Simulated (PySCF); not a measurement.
# Successive ionisation energies of hassium

Calculated with PySCF 2.14, two-component X2C-1e (Gaussian nucleus, no Breit or QED terms), each ion in its own even-tempered basis; GMP2 freezes the deep shells of the larger ions and drops the highest virtual spinors; eV.

```tsv
ion	configuration	GHF (spin-free)	GHF (screened spin-orbit)	GMP2 (screened spin-orbit)	NIST	kind
Hs⁸⁶⁺	[Ar] 3d4	12680.0	12919.0	12920.0	12910 ± 240	theoretical
Hs⁸⁷⁺	[Ar] 3d3	12901.4	13138.6	13139.6	13130 ± 250	theoretical
Hs⁸⁸⁺	[Ar] 3d2	13124.4	13379.6	13379.7	13400 ± 300	theoretical
Hs⁸⁹⁺	[Ar] 3d1	13334.9	13602.4	13602.4	13600 ± 300	theoretical
Hs⁹⁰⁺	[Ar]	14813.2	14233.2	14234.6	14200 ± 300	theoretical
Hs⁹¹⁺	[Ne] 3s2 3p5	15005.2	14425.0	14426.5	14400 ± 300	theoretical
Hs⁹²⁺	[Ne] 3s2 3p4	15198.1	14634.3	14635.3	14600 ± 400	theoretical
Hs⁹³⁺	[Ne] 3s2 3p3	15455.2	14828.3	14829.2	14800 ± 400	theoretical
Hs⁹⁴⁺	[Ne] 3s2 3p2	15650.2	17488.6	17490.5	17500 ± 400	theoretical
Hs⁹⁵⁺	[Ne] 3s2 3p1	15846.7	17735.8	17735.4	17700 ± 400	theoretical
Hs⁹⁶⁺	[Ne] 3s2	18243.2	18234.8	18239.1	18200 ± 400	theoretical
Hs⁹⁷⁺	[Ne] 3s1	18472.9	18464.4	18465.4	18400 ± 400	theoretical
```
